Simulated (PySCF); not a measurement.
Choosing a molecule for a target property.

All species are isolated and taken at one optimised geometry, non-relativistic unless stated. Electronic properties by PySCF.

Dipoles, sizes and rotational constants follow the conformer. The torsions of the flexible species, by atom-mapped SMILES:
- `[CH3:1][P:2]([CH3:3])(=[S:4])[CH:5]1[CH2:6][CH2:7]1`: C1–P2–C5–C6 46°
- `[F:1][C:2]([F:3])([F:4])[CH2:5][SiH2:6][NH:7][SiH3:8]`: F1–C2–C5–Si6 63°, C2–C5–Si6–N7 179°, C5–Si6–N7–Si8 -171°
- `[CH3:1][O:2][SiH2:3][C:4]#[C:5][SiH3:6]`: C1–O2–Si3–C4 -57°
- `[CH3:1][CH:2]([CH3:3])[C@@H:4]1[CH2:5][P@H:6]1=[S:7]`: C1–C2–C4–C5 157°
- `[F:1][C:2]([F:3])([F:4])[CH2:5][NH:6][SiH2:7][SiH3:8]`: F1–C2–C5–N6 -172°, C2–C5–N6–Si7 -83°, C5–N6–Si7–Si8 -172°

(1) Wanted: dipole moment below 2.8 D (PBE0/def2-SVPD) and lowest triplet excitation (Tamm–Dancoff) below 3.5 eV (TDA PBE0/def2-SVPD), at GFN2-xTB geometries. Which candidate meets both?
A. `Fc1ccccc1Cl`
B. `C=C1C=C(Cl)/C1=C\F`
C. `[SiH2](OC)C#C[SiH3]`
D. `S=P(C)(C1CC1)C`
E. `CC(C)[C@@H]1C[P@H]1=S`
F. `FC(F)(F)C[SiH2]N[SiH3]`

(2) Wanted: HOMO–LUMO gap below 6.8 eV (PBE0/def2-SVPD) and electronic spatial extent ⟨r²⟩ about the centre of nuclear charge below 1100 bohr² (PBE0/def2-SVPD), at GFN2-xTB geometries. Which candidate meets both?
A. `N([SiH2]CC(F)(F)F)[SiH3]`
B. `CO[SiH2]C#C[SiH3]`
C. `FC(F)(F)CN[SiH2][SiH3]`
D. `Fc1ccccc1Cl`
E. `CC(C)[C@@H]1C[P@H]1=S`
F. `C1(P(C)(=S)C)CC1`

(3) Wanted: HOMO energy above -7 eV (PBE0/def2-SVPD) and smallest rotational constant below 1.1 GHz (GFN2-xTB), at GFN2-xTB geometries. Which candidate meets both?
A. `[SiH3]N[SiH2]CC(F)(F)F`
B. `CO[SiH2]C#C[SiH3]`
C. `C=C1C=C(Cl)/C1=C\F`
D. `Fc1ccccc1Cl`
E. `CP(C)(=S)C1CC1`

(4) Wanted: static isotropic polarisability below 90 au (PBE0/def2-SVPD) and lowest singlet excitation below 5.6 eV (TDDFT PBE0/def2-SVPD), at GFN2-xTB geometries. Which candidate meets both?
A. `S=P(C1CC1)(C)C`
B. `CC(C)[C@@H]1C[P@H]1=S`
C. `CO[SiH2]C#C[SiH3]`
D. `FC(F)(F)C[SiH2]N[SiH3]`
E. `Fc1ccccc1Cl`

## Answers

(1) B. Computed values:
| species | dipole moment | lowest triplet excitation (Tamm–Dancoff) |
| --- | --- | --- |
| [SiH2](OC)C#C[SiH3] | 1.18 D | 4.59 eV |
| C=C1C=C(Cl)/C1=C\F | 2.06 D | 2.95 eV |
| Fc1ccccc1Cl | 2.66 D | 4.04 eV |
| FC(F)(F)C[SiH2]N[SiH3] | 3.03 D | 5.65 eV |
| CC(C)[C@@H]1C[P@H]1=S | 4.73 D | 4.47 eV |
| S=P(C)(C1CC1)C | 5.12 D | 5.46 eV |

(2) D. Computed values:
```
                 species  HOMO–LUMO gap  electronic spatial extent ⟨r²⟩ about the centre of nuclear charge
   CC(C)[C@@H]1C[P@H]1=S        6.39 eV                                                         1470 bohr²
             Fc1ccccc1Cl        6.49 eV                                                         1051 bohr²
        C1(P(C)(=S)C)CC1        6.64 eV                                                         1178 bohr²
  FC(F)(F)CN[SiH2][SiH3]        7.03 eV                                                         1986 bohr²
       CO[SiH2]C#C[SiH3]        7.28 eV                                                         1565 bohr²
N([SiH2]CC(F)(F)F)[SiH3]        7.38 eV                                                         2143 bohr²
```

(3) C. Computed values:
| species | HOMO energy | smallest rotational constant |
| --- | --- | --- |
| CO[SiH2]C#C[SiH3] | -8.13 eV | 0.715 GHz |
| [SiH3]N[SiH2]CC(F)(F)F | -7.67 eV | 0.498 GHz |
| Fc1ccccc1Cl | -7.38 eV | 1.016 GHz |
| C=C1C=C(Cl)/C1=C\F | -6.90 eV | 0.887 GHz |
| CP(C)(=S)C1CC1 | -6.27 eV | 1.183 GHz |

(4) E. Computed values:
| species | static isotropic polarisability | lowest singlet excitation |
| --- | --- | --- |
| Fc1ccccc1Cl | 81.4 au | 5.31 eV |
| FC(F)(F)C[SiH2]N[SiH3] | 86.0 au | 5.97 eV |
| CO[SiH2]C#C[SiH3] | 93.6 au | 5.49 eV |
| S=P(C1CC1)(C)C | 104.9 au | 5.74 eV |
| CC(C)[C@@H]1C[P@H]1=S | 107.7 au | 4.96 eV |

Timing: 7 timed runs behind this (TDDFT PBE0/def2-SVPD; inputs of 12 to 18 atoms) needed 22 to 48 s of wall time each (median 43 s), on one thread of various Arm Neoverse and Intel Xeon processors (where recorded). Some hosts were shared, so the times are rough.
